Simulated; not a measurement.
Neutral dubnium inside a hard spherical wall (all orbitals vanish at R), configuration held at [Rn] 5f14 6d3 7s2 and not refilled when levels cross. All-electron calculation, scalar-relativistic Kohn-Sham, r2SCAN, spin-polarised, spherical densities, finite nucleus; open shells are filled with parallel spins first (spin-orbit coupling, left out, can overturn this in heavy ions); meta-GGA in the generalised Kohn-Sham scheme; Fermi nuclear charge, rms radius 5.96 fm (estimated from 0.836 A^(1/3) + 0.57 fm). Program: a radial shooting solver on a logarithmic mesh with Libxc functionals. Eigenvalues in eV for spin up, with the zero of energy where the potential of the charges vanishes at infinity; a dash marks a level that is unbound or too diffuse for the functional's potential to be trusted. A positive occupied level is held by the wall or, in an anion where self-interaction has pushed it up, behind a barrier. The pressure on the wall is -dE/dV.

R (bohr) = free: E (hartree) -39453.1634; kinetic (hartree) 49661.843; e(6p) -38.346; e(5f) -23.826; e(7s) -7.178; e(6d) -3.619; e(7p, empty) -1.159; e(7d, empty) -; pressure (GPa) 0
R (bohr) = 20: E (hartree) -39453.1634; kinetic (hartree) 49661.843; e(6p) -38.346; e(5f) -23.826; e(7s) -7.178; e(6d) -3.619; e(7p, empty) -1.159; e(7d, empty) -; pressure (GPa) < 0.0001
R (bohr) = 15: E (hartree) -39453.1633; kinetic (hartree) 49661.843; e(6p) -38.346; e(5f) -23.825; e(7s) -7.178; e(6d) -3.619; e(7p, empty) -1.153; e(7d, empty) 1.534; pressure (GPa) < 0.0001
R (bohr) = 6: E (hartree) -39453.1068; kinetic (hartree) 49662.233; e(6p) -36.761; e(5f) -22.160; e(7s) -5.857; e(6d) -2.220; e(7p, empty) 1.912; e(7d, empty) 12.669; pressure (GPa) 4.46
R (bohr) = 5: E (hartree) -39452.9709; kinetic (hartree) 49662.953; e(6p) -34.805; e(5f) -20.040; e(7s) -3.717; e(6d) -0.326; e(7p, empty) 6.002; e(7d, empty) 21.316; pressure (GPa) 22.4
R (bohr) = 4: E (hartree) -39452.4659; kinetic (hartree) 49665.245; e(6p) -30.779; e(5f) -15.501; e(7s) 2.581; e(6d) 4.285; e(7p, empty) 17.044; e(7d, empty) 40.562; pressure (GPa) 138
R (bohr) = 3: E (hartree) -39450.0587; kinetic (hartree) 49675.637; e(6p) -20.675; e(5f) -3.874; e(7s) 26.031; e(6d) 18.370; e(7p, empty) 53.284; e(7d, empty) 92.758; pressure (GPa) 1360
R (bohr) = 2.5: E (hartree) -39445.4223; kinetic (hartree) 49695.058; e(6p) -7.113; e(5f) 10.601; e(7s) 62.441; e(6d) 38.146; e(7p, empty) 103.48; e(7d, empty) 157.27; pressure (GPa) 5740
R (bohr) = 1.5: E (hartree) -39365.5575; kinetic (hartree) 49986.270; e(6p) 153.92; e(5f) 129.63; e(7s) 454.61; e(6d) 254.04; e(7p, empty) 571.94; e(7d, empty) 689.37; pressure (GPa) 272000

Cost: 9 timed runs behind this took 0.3 to 0.37 s of wall time each (median 0.34 s), on one thread (processor not recorded).
